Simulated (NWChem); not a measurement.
|  | SMILES | formula | geometry optimised at |
|---|---|---|---|
| A | c1(C)ocnc1 | C4H5NO | PBE0/def2-SVP |
| B | [OH][Al]([Cl])[Br] | AlHOBrCl | PBE-D3(BJ)/def2-SVP |
| C | C=C=C1OCO1 | C4H4O2 | B3LYP/6-31G* (spherical d) |
| D | C([C@H](C)[SiH3])#N | C3H7NSi | B3LYP/6-31G* (spherical d) |

Rank by dipole moment, lowest first, as NWChem gives it at Hartree-Fock/aug-pcseg-1. Flexible species stand in one conformer each, which need not be the lowest.

C (0.79 D), B (1.80 D), A (2.12 D), D (4.35 D)
